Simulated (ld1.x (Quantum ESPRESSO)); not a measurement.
**Wu–Cohen ultrasoft dataset for Ra, scalar-relativistic all-electron reference.**

ld1.x (Quantum ESPRESSO) 7.5 input, shortened:

```
&input
   title='Ra', zed=88., rel=1, dft='WC', iswitch=3,
   config='[Rn] 5f-2 6d0 7s1.5 7p0'
 /
 &inputp
   pseudotype=3, tm=.true., lloc=-1, rcloc=2.75,
   nlcc=.false.,
   which_augfun='PSQ', rmatch_augfun=3.10
 /
8
6S  1  0   2.00   0.00  3.05  3.25  0.0
7S  2  0   1.50   0.00  3.05  3.25  0.0
6P  2  1   6.00   0.00  2.70  3.10  0.0
7P  3  1   0.00   0.00  2.70  3.10  0.0
6D  3  2   0.00   0.00  3.30  4.50  0.0
6D  3  2   0.00   0.35  3.30  4.50  0.0
5F  4  3  -2.00   0.25  3.20  3.55  0.0
5F  4  3  -2.00   1.05  3.20  3.55  0.0
 &test
   configts(1)='6s2 6p6 6d0 7s1.5 7p0'
 /
```

All-electron outer shells of the reference configuration (Wu–Cohen, scalar-relativistic, ld1.x):

| shell | level (eV) | outermost node (bohr) | outermost maximum (bohr) |
| --- | --- | --- | --- |
| 5d | -71.90 | 0.46 | 0.88 |
| 6s | -37.74 | 0.86 | 1.51 |
| 6p | -19.29 | 0.98 | 1.84 |
| 7s | -5.44 | 1.99 | 3.95 |
| 6d | -3.62 | 1.22 | 2.92 |
| 7p | -2.70 | 2.53 | 5.26 |

Is a potential produced?

No. ld1.x (Quantum ESPRESSO) 7.5 stopped with "find_q: problem finding q": no Bessel wave vectors were found that match the logarithmic derivative at the chosen radius.

The run behind this lasted 0.16 s of wall time on one thread (processor not recorded).
